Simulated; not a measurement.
All-electron atom: No III in [Rn] 5f13 7d1 (not the ground configuration). All-electron calculation, Dirac Kohn-Sham, PBE, spin-unpolarised, spherical densities, finite nucleus; open shells fill j = l - 1/2 first; Fermi nuclear charge, rms radius 5.9 fm (estimated from 0.836 A^(1/3) + 0.57 fm). Program: a radial shooting solver on a logarithmic mesh with Libxc functionals.

Spin-orbit splittings of the eigenvalues, e(l+1/2) - e(l-1/2), with zeta = 2 splitting/(2l+1) and mean radii in bohr:

\begin{tabular}{lrrrrr}
shell & occ. & splitting (eV) & zeta (eV) & <r> j=l-1/2 & <r> j=l+1/2 \\ \hline
2p & 6 & 6486 & 4324 & 0.03804 & 0.04974 \\
3p & 6 & 1534 & 1023 & 0.1169 & 0.1377 \\
3d & 10 & 290.0 & 116.0 & 0.1180 & 0.1240 \\
4p & 6 & 420.2 & 280.1 & 0.2666 & 0.3060 \\
4d & 10 & 73.70 & 29.48 & 0.2991 & 0.3103 \\
4f & 14 & 20.72 & 5.919 & 0.2921 & 0.2974 \\
5p & 6 & 110.7 & 73.78 & 0.5611 & 0.6434 \\
5d & 10 & 16.27 & 6.509 & 0.6997 & 0.7275 \\
5f & 13 & 2.460 & 0.7030 & 0.9950 & 1.027 \\
6p & 6 & 17.61 & 11.74 & 1.322 & 1.582 \\
7d & 1 & 0.2127 & 0.08509 & 5.751 & 5.882 \\
\end{tabular}

Run time: the run behind this took 0.25 s of wall time on one thread (processor not recorded).
